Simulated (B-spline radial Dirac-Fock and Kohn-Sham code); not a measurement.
# Auger decay of the 4s hole in Th³⁺

System: Th³⁺ in the configuration 1s2 2s2 2p6 3s2 3p6 3d10 4s2 4p6 4d10 4f14 5s2 5p6 5d10 5f1 6s2 6p6, inside a Watson sphere of charge -3 and radius 1.6 Å (a model of the Madelung potential; inside it an electron's potential energy is raised by 27.0 eV).

These are calculated numbers from a B-spline atomic structure program; the model is one-electron (LDA, Dirac) transition rates at Dirac-Fock energies. Kinetic energies are configuration averages from the vacuum level; the two-hole energies are estimated from single-hole states.

| transition | kinetic energy (eV) | width (meV) | share (%) |
| --- | --- | --- | --- |
| N1-N3N7 | 2.00 | 379 | 2.7 |
| N1-N3O1 | 50.62 | 835 | 6.0 |
| N1-N2O4 | 54.22 | 1230 | 8.9 |
| N1-N2O5 | 61.17 | 1870 | 13.5 |
| N1-N2P1 | 108.6 | 173 | 1.2 |
| N1-N3O2 | 113.6 | 975 | 7.0 |
| N1-N2P2 | 129.5 | 142 | 1.0 |
| N1-N2P3 | 138.2 | 209 | 1.5 |
| N1-N3O3 | 161.9 | 896 | 6.5 |
| N1-N3O4 | 257.8 | 776 | 5.6 |
| N1-N3O5 | 265.2 | 970 | 7.0 |
| N1-N4O1 | 305.2 | 318 | 2.3 |
| N1-N3P1 | 312.4 | 157 | 1.1 |
| N1-N3P2 | 333.2 | 160 | 1.1 |
| N1-N3P3 | 342.0 | 149 | 1.1 |
| N1-N5O1 | 343.0 | 444 | 3.2 |
| N1-N5O2 | 406.1 | 171 | 1.2 |
| N1-N6N6 | 620.7 | 167 | 1.2 |
| N1-N6N7 | 629.0 | 318 | 2.3 |
| N1-N7N7 | 639.3 | 275 | 2.0 |
| N1-N6O1 | 679.3 | 373 | 2.7 |
| N1-N7O1 | 688.6 | 484 | 3.5 |
| N1-N6O3 | 790.3 | 233 | 1.7 |
| N1-N7O3 | 799.7 | 240 | 1.7 |

Coster-Kronig rates are the weakest part of this model and often come out 1.5 to 2.5 times too large. The listed channels hold 86 % of the non-radiative rate. Summed by principal shells, of 13.9 eV in all: NNO 76.5 %, NNN 10.9 %, NNP 9.8 %, NOO 2.3 %, NOP 0.5 %.
